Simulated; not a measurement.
Ionisation ladder of osmium, from Os44+ to Os65+. Each ion is in the ground configuration listed by NIST, and IE = E(next ion) - E(this ion). Calculated with a radial shooting solver on a logarithmic mesh with Libxc functionals: non-relativistic Kohn-Sham, LDA (Slater exchange, Perdew-Wang correlation), spin-unpolarised, spherical densities, point nucleus; relativity is left out, which matters for an element this heavy.

species      configuration  IE, Delta-SCF (eV)  -e(HOMO) (eV)  HOMO  <r> HOMO (bohr)  IE, NIST (eV)       kind  error (eV)
Os44+    [Ar] 3d10 4s2 4p2              2202.3         2174.0    4p            0.403           2336     theory      -133.7
Os45+    [Ar] 3d10 4s2 4p1              2259.1         2230.7    4p            0.401           2400     theory      -140.9
Os46+        [Ar] 3d10 4s2              2401.5         2373.8    4s            0.404           2552     theory      -150.5
Os47+        [Ar] 3d10 4s1              2455.6         2429.0    4s            0.402           2616  semi-emp.      -159.9
Os48+            [Ar] 3d10              4395.0         4329.0    3d            0.172           4374     theory       +21.0
Os49+             [Ar] 3d9              4527.8         4461.1    3d            0.171           4501     theory       +26.8
Os50+             [Ar] 3d8              4662.0         4594.7    3d            0.170           4635     theory       +27.0
Os51+             [Ar] 3d7              4797.7         4729.6    3d            0.169           4779     theory       +18.7
Os52+             [Ar] 3d6              4934.7         4866.0    3d            0.167           4917     theory       +17.7
Os53+             [Ar] 3d5              5073.1         5003.7    3d            0.166           5052     theory       +21.1
Os54+             [Ar] 3d4              5212.9         5142.8    3d            0.165           5280     theory       -67.1
Os55+             [Ar] 3d3              5353.9         5283.2    3d            0.164           5421     theory       -67.1
Os56+             [Ar] 3d2              5496.2         5424.9    3d            0.163           5575     theory       -78.8
Os57+             [Ar] 3d1              5639.7         5567.8    3d            0.162           5717     theory       -77.3
Os58+                 [Ar]              6022.7         5960.5    3p            0.187           6115     theory       -92.3
Os59+         [Ne] 3s2 3p5              6147.4         6084.9    3p            0.186           6240     theory       -92.6
Os60+         [Ne] 3s2 3p4              6272.5         6209.9    3p            0.185           6376     theory      -103.5
Os61+         [Ne] 3s2 3p3              6397.9         6335.2    3p            0.184           6503     theory      -105.1
Os62+         [Ne] 3s2 3p2              6523.5         6460.7    3p            0.183           7039     theory      -515.5
Os63+         [Ne] 3s2 3p1              6648.8         6586.2    3p            0.183           7185     theory      -536.2
Os64+             [Ne] 3s2              6902.2         6844.6    3s            0.193           7468     theory      -565.8
Os65+             [Ne] 3s1              7013.2         6959.2    3s            0.192           7610     theory      -596.8

Reference values: NIST Atomic Spectra Database (exp. = measured, semi-emp. = semi-empirical, theory = theoretical value adopted there). Errors are taken from the NIST values before rounding. The ionisation energy per charge of the ion left behind rises most, in proportion, at Os48+ ([Ar] 3d10), from 51.158 to 89.693 eV. Relativity is left out here, which matters for elements this heavy. Spin polarisation and multiplet splitting are left out, so open shells lie too high by an amount that depends on their filling.

Beside tabulated values, note that spin-unpolarised runs miss the spin-polarisation part of the exchange energy of open shells.

Cost: 23 timed runs behind this took 0.03 to 0.07 s of wall time each (median 0.05 s), on one thread (processor not recorded).
